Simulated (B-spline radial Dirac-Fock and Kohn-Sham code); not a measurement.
## Atomic SCF run for Bk

ΔSCF core binding energies without Breit or QED terms, calculated with a radial atomic solver.

Input (task.json):

```json
{"items": [{"Z": 97, "q": 0, "cfg": [[1, 0, 2], [2, 0, 2], [2, 1, 6], [3, 0, 2], [3, 1, 6], [3, 2, 10], [4, 0, 2], [4, 1, 6], [4, 2, 10], [4, 3, 14], [5, 0, 2], [5, 1, 6], [5, 2, 10], [5, 3, 9], [6, 0, 2], [6, 1, 6], [7, 0, 2]], "A": 247, "rrms": 5.8153, "do": "settings", "holes": ["K", "L3", "M5"],
  "settings": [{"rel": "dirac", "method": "hf", "nuc": "fermi", "radius_factor": 1.0, "rmax": 45.0, "h": 0.3, "order": 8, "points": 10, "c_factor": 1.0, "maxit": 60, "damp": 0.5, "ndamp": 3, "tol": 0.0001}]}]}
```

Command: `python xray2_run.py task.json out`

Ground-state iterations:

```
iter   energy (Ha)        error
   1   -32154.93297663  4.54e+00
   2   -32170.82523775  8.61e-01
   3   -32182.23562155  2.50e-01
   4   -32183.30969177  1.01e-01
   5   -32183.51079669  3.66e-02
   6   -32183.53090710  1.21e-02
   7   -32183.53323441  4.98e-03
   8   -32183.53437521  2.82e-03
   9   -32183.53456986  2.45e-04
  10   -32183.53457522  5.38e-05
  11   -32183.53457546  1.32e-05
```

The ground state converged in 11 iterations, with total energy -32183.53458 Ha, virial ratio 1.79364 and highest orbital energy -5.34 eV. ΔSCF binding energies: K (1s) 132441.7 eV, L3 (2p3/2) 19508.1 eV, M5 (3d5/2) 4140.3 eV.
